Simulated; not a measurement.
AlCl3 adduct: binding per atom (eV) at several levels, gas phase, relaxed structures. Binding counts from free atoms in the multiplicity of their measured ground term, without zero-point energy. A dash marks a value that wasn't run or was left out as unsound. The structures are stationary points that may keep the symmetry of their start. Correlated methods freeze inner cores and use unrestricted references for open shells.

```csv
species,state,geometry,PBE-D4/def2-SVP,r2SCAN-D4/def2-TZVP,B3LYP-D4/def2-TZVP,PBE0-D4/def2-SVP,PBE0-D4/def2-TZVP,MP2/def2-TZVP
Al(H2S)Cl3 (AlH2SCl3),singlet,PBE0-D4/def2-SVP,3.18,3.20,3.10,3.14,3.15,–
Al(NH3)Cl3 (AlNCl3H3),singlet,r2SCAN-D4/def2-SVP,3.53,3.51,3.46,3.49,3.48,–
Al(PF3)Cl3 (AlPCl3F3),singlet,PBE-D4/def2-SVP,3.75,3.73,–,3.58,3.65,3.74
Al(PH3)Cl3 (AlPH3Cl3),singlet,PBE-D4/def2-SVP,3.10,3.12,3.06,3.07,3.08,3.01
Al(SMe2)Cl3 (C2H6AlCl3S),singlet,PBE-D4/def2-SVP,3.76,3.72,3.66,3.72,3.70,3.63
Al(py)Cl3 (C5H5AlCl3N),singlet,PBE-D4/def2-SVP,4.82,4.63,4.58,4.72,4.65,4.59
```

Problem. Estimate the rows for Al(H2O)Cl3 (AlCl3OH2) (singlet, PBE-D4/def2-SVP geometry); Al(PMe2H)Cl3 (C2H7AlCl3P) (singlet, PBE-D4/def2-SVP geometry).

Solution. 
```json
{"species": "Al(H2O)Cl3 (AlCl3OH2)", "state": "singlet", "geometry": "PBE-D4/def2-SVP", "PBE-D4/def2-SVP": "3.56", "r2SCAN-D4/def2-TZVP": "3.54", "B3LYP-D4/def2-TZVP": "3.44", "PBE0-D4/def2-SVP": "3.50", "PBE0-D4/def2-TZVP": "3.47", "MP2/def2-TZVP": "3.52"}
{"species": "Al(PMe2H)Cl3 (C2H7AlCl3P)", "state": "singlet", "geometry": "PBE-D4/def2-SVP", "PBE-D4/def2-SVP": "3.70", "r2SCAN-D4/def2-TZVP": "3.67", "B3LYP-D4/def2-TZVP": "3.63", "PBE0-D4/def2-SVP": "3.67", "PBE0-D4/def2-TZVP": "3.66", "MP2/def2-TZVP": "3.56"}
```

Timing: 81 timed runs behind this (inputs of 7 to 15 atoms) took 0.35 s to 2.2 min of wall time each (median 6.5 s), on 2 to 4 threads of various AMD EPYC, Arm Neoverse and Intel Xeon processors, plus one NVIDIA H100 GPU for 15 of the runs. For example: PBE-D4/def2-SVP single point (8 runs, 7 to 15 atoms), 0.35 to 3.7 s each on 2 to 4 threads; r2SCAN-D4/def2-SVP relaxation (8 atoms), 20 s on 4 threads. This isn't a like-for-like benchmark. The hosts and some GPUs were shared with other jobs. The program was a development build.
